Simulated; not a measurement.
Species: Bk4+. Configuration: [Rn] 5f7.

Calculated with a radial shooting solver on a logarithmic mesh with Libxc functionals: scalar-relativistic Kohn-Sham, SCAN, spin-polarised, spherical densities, finite nucleus; open shells are filled with parallel spins first (spin-orbit coupling, left out, can overturn this in heavy ions); meta-GGA in the generalised Kohn-Sham scheme; Fermi nuclear charge, rms radius 5.82 fm (estimated from 0.836 A^(1/3) + 0.57 fm).

Energy parts (hartree):
total: -32050.1564
kinetic: 38548.1704
electron-nucleus: -81761.2294
Hartree: 11682.9740
exchange-correlation: -520.0715

Orbitals (lengths in bohr, moments of r in powers of bohr; r(90%) holds 90 % of the orbital's charge):
| orbital | occ. | eigenvalue (hartree) | <r> | r(90%) | <r^4> |
|---|---|---|---|---|---|
| 1s down | 1 | -4859.812 | 0.01260 | 0.0235 | 1.472e-07 |
| 1s up | 1 | -4859.812 | 0.01260 | 0.0235 | 1.472e-07 |
| 2s up | 1 | -930.3965 | 0.05282 | 0.0827 | 0.00001958 |
| 2s down | 1 | -930.3939 | 0.05282 | 0.0827 | 0.00001958 |
| 2p up | 3 | -758.2196 | 0.04999 | 0.0819 | 0.00001888 |
| 2p down | 3 | -758.2173 | 0.04999 | 0.0819 | 0.00001888 |
| 3s up | 1 | -240.7830 | 0.1364 | 0.201 | 0.0006878 |
| 3s down | 1 | -240.7519 | 0.1364 | 0.201 | 0.0006877 |
| 3p up | 3 | -193.4143 | 0.1419 | 0.212 | 0.0008569 |
| 3p down | 3 | -193.3785 | 0.1419 | 0.212 | 0.0008568 |
| 3d up | 5 | -155.4414 | 0.1296 | 0.200 | 0.0006688 |
| 3d down | 5 | -155.4091 | 0.1295 | 0.200 | 0.0006686 |
| 4s up | 1 | -64.80069 | 0.2937 | 0.420 | 0.01350 |
| 4s down | 1 | -64.77495 | 0.2937 | 0.420 | 0.01350 |
| 4p up | 3 | -49.30926 | 0.3184 | 0.459 | 0.01924 |
| 4p down | 3 | -49.28627 | 0.3184 | 0.459 | 0.01923 |
| 4d up | 5 | -34.79039 | 0.3297 | 0.487 | 0.02389 |
| 4d down | 5 | -34.76203 | 0.3296 | 0.486 | 0.02384 |
| 4f up | 7 | -19.88712 | 0.3216 | 0.495 | 0.02536 |
| 4f down | 7 | -19.84197 | 0.3214 | 0.494 | 0.02524 |
| 5s up | 1 | -16.08418 | 0.6024 | 0.848 | 0.2285 |
| 5s down | 1 | -15.96560 | 0.6011 | 0.846 | 0.2272 |
| 5p up | 3 | -11.19711 | 0.6787 | 0.962 | 0.3771 |
| 5p down | 3 | -11.04582 | 0.6775 | 0.962 | 0.3774 |
| 5d up | 5 | -6.29738 | 0.7839 | 1.14 | 0.7229 |
| 5d down | 5 | -6.11763 | 0.7845 | 1.14 | 0.7369 |
| 6s up | 1 | -3.61314 | 1.298 | 1.84 | 4.990 |
| 6s down | 1 | -3.53776 | 1.315 | 1.87 | 5.293 |
| 6p up | 3 | -2.40851 | 1.576 | 2.24 | 10.99 |
| 6p down | 3 | -2.33736 | 1.589 | 2.27 | 11.46 |
| 5f up | 7 | -1.81534 | 1.102 | 1.72 | 3.818 |

The highest occupied level is 5f up at -49.398 eV. The spin density at the nucleus is -18.84 e/bohr^3 (1s 0.23, 2s -6.64, 3s -32.41, 4s 30.15, 5s -95.34, 6s 85.17).

Empty levels of this run are not shown, since the potential may be unsettled where no density lies.

The run behind this needed 0.38 s of wall time on one thread (processor not recorded).
